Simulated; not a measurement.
Reactions of `[OH][In]([F])[CH2]F`.

Isolated molecules relaxed with PBE0-D4/def2-TZVP; ΔE leaves out vibrations. CCSD(T)/CBS is the MP2 limit (def2-TZVPP, def2-QZVPP) plus CCSD(T) − MP2 in def2-TZVPP, frozen cores. This one scheme is used for every species, atoms too. Open shells (•) are unrestricted, without spin–orbit coupling. Spin–orbit coupling would lower the free atoms: a little for C, F, O; strongly for In. def2 core potentials past Kr. For Br, In, Se outer-core shells are correlated without core-valence functions, so the limit isn't a true one: a few kJ/mol of doubt a bond, and 10 to 20 or more in all where bonds break to atoms. Scalar relativity is left out up to krypton. One conformer a species, not always the lowest.

```
                                                                          reaction  CCSD(T)/CBS(def2) (kJ/mol)
`[OH][In]([F])[CH2]F` + `[SiH3][SiH2]CCl` → `F[CH2][InH][F]` + `O[SiH]([SiH3])CCl`                         -63
                 `[OH][In]([F])[CH2]F` + H₂O → `[OH][In]([OH])[F]` + fluoromethane                         -50
      `[OH][In]([F])[CH2]F` + `O[SiH](S)Cl` → `[OH][In]([F])[SH]` + `O[SiH](Cl)CF`                         -43
              `[OH][In]([F])[CH2]F` + `OCC(O)O` → `[OH][In]([OH])[F]` + `OCC(O)CF`                         -66
                 `[OH][In]([F])[CH2]F` + H₂S → `[OH][In]([F])[SH]` + fluoromethane                           ?
                 `[OH][In]([F])[CH2]F` + HBr → `[OH][In]([F])[Br]` + fluoromethane                        -157
 `[OH][In]([F])[CH2]F` + `CO[SiH2][SeH]` → `[CH3][In]([OH])[F]` + `FCO[SiH2][SeH]`                         -84
                           `[OH][In]([F])[CH2]F` + H₂ → `[CH3][In]([OH])[F]` + H–F                           ?
                               `[OH][In]([F])[CH2]F` → C• + 2 F• + 3 H• + In• + O•                           ?
    `[OH][In]([F])[CH2]F` + dimethylamine → `C[N](C)[In]([OH])[F]` + fluoromethane                         -42
```

Fill in the missing values. (Best estimate.)

The program gave: `[OH][In]([F])[CH2]F` + H₂S → `[OH][In]([F])[SH]` + fluoromethane: -122.9 kJ/mol; `[OH][In]([F])[CH2]F` + H₂ → `[CH3][In]([OH])[F]` + H–F: -148.5 kJ/mol; `[OH][In]([F])[CH2]F` → C• + 2 F• + 3 H• + In• + O•: +2715.3 kJ/mol.

Largest T1 diagnostic: 0.017, for `[OH][In]([OH])[F]`.

Wall times of runs on species here (2 to 13 atoms): PBE0-D4/def2-TZVPP single point (22 runs), 0.05 to 6 s each on 2 to 4 threads, plus one NVIDIA H100 GPU for 2 of the runs; MP2/def2-QZVPP single point (15 runs), 5.5 to 30 s each on 2 to 4 threads, plus one NVIDIA H100 GPU for 2 of the runs; PBE0-D4/def2-TZVP relaxation (22 runs), 0.15 to 46 s each on 2 to 4 threads, plus one NVIDIA H100 GPU for 2 of the runs; CCSD(T)/def2-TZVPP single point (22 runs), 0.1 s to 4.3 min each on 2 to 4 threads, plus one NVIDIA H100 GPU for 3 of the runs. They ran on various AMD EPYC, Arm Neoverse and Intel Xeon processors (where recorded). Some hosts and some GPUs were shared, so the times are rough. The program was a development build.
